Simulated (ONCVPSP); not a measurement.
# Ra: ONCV pseudisation with PBE, scalar-relativistic reference atom.

* Element: radium
* Generator: ONCVPSP 4.0.1
* Type: optimised norm-conserving Vanderbilt (ONCV)
* Functional: PBE
* Relativity: scalar-relativistic
* Frozen core: [Xe] 4f14 5d10
* Valence charge: 10
* Reference configuration: 6s2 6p6 7s1 (charge +1)
* Partial waves: 6s+7s: rc 2.40 bohr, ncon 4, nbas 8, qcut 4.8 1/bohr, 2 projectors; 6p: rc 2.45 bohr, ncon 3, nbas 7, qcut 3.3 1/bohr, 2 projectors, debl 1.1 Ha; d scattering state at 0.05 Ha: rc 2.35 bohr, ncon 4, nbas 7, qcut 4 1/bohr, local
* Local potential: the d channel
* Core correction: none

All-electron outer shells of the reference configuration (PBE, scalar-relativistic, ld1.x):

```json
{"shell": "6s", "level (eV)": "-40.65", "outermost node (bohr)": "0.86", "outermost maximum (bohr)": "1.53"}
{"shell": "6p", "level (eV)": "-22.20", "outermost node (bohr)": "0.98", "outermost maximum (bohr)": "1.84"}
{"shell": "7s", "level (eV)": "-7.71", "outermost node (bohr)": "1.98", "outermost maximum (bohr)": "3.80"}
```

What the tests gave:

| Quantity | Value |
| --- | --- |
| Cutoffs needed | 8.5 Ha and 25 Ha (the cutoffs (Ha) at which the residual kinetic energy of the hardest occupied pseudo-wave falls to 1 and 0.1 mHa per electron) |
| Ghost test | no bound ghost flagged; GHOST(+) flags only above 600 eV |
| Largest excitation error | +7.1 meV (all-electron minus pseudo) for 6s2 6p6 6d1 7s0, out of 4 test configurations |

Generation and tests took about 5.3 s on one core of a shared server CPU.
